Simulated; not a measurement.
CH₃ClFGeN (`C=[N][GeH]([F])[Cl]`) at its PBE0-D4/def2-TZVP geometry, where that method's forces vanish. The species carries charge 0 and has multiplicity 1.

```xyz
8

C    -1.1658   -0.9506    0.4216
N    -0.1172   -0.4438    0.9022
Ge    0.9818    0.6110   -0.1196
F     0.9469    2.1749    0.6053
Cl    0.2332    0.8661   -2.1143
H    -1.7972   -1.5722    1.0650
H    -1.5108   -0.8178   -0.6130
H     2.4291    0.1324   -0.1473
```

Problem. What forces (eV/Å) does r2SCAN-D4/def2-TZVPP give on these atoms in the Gaussian-basis code of the program? (Estimate.)

Solution. Computed: 
```
C1  -0.217 -0.108 -0.103
N2   0.187  0.070  0.191
Ge3  0.117 -0.024 -0.044
F4  -0.006  0.028  0.028
Cl5 -0.025  0.023 -0.077
H6  -0.005 -0.003  0.008
H7  -0.013 -0.002 -0.021
H8  -0.038  0.017  0.017
```

Wall-clock times of runs on this molecule (8 atoms): PBE0-D4/def2-TZVPP single point, 1.8 s; PBE0-D4/def2-TZVP vibrational analysis, 76 s. They ran on 4 threads of Intel Xeon 6975P-C. The hosts were shared, and the program was a development build.
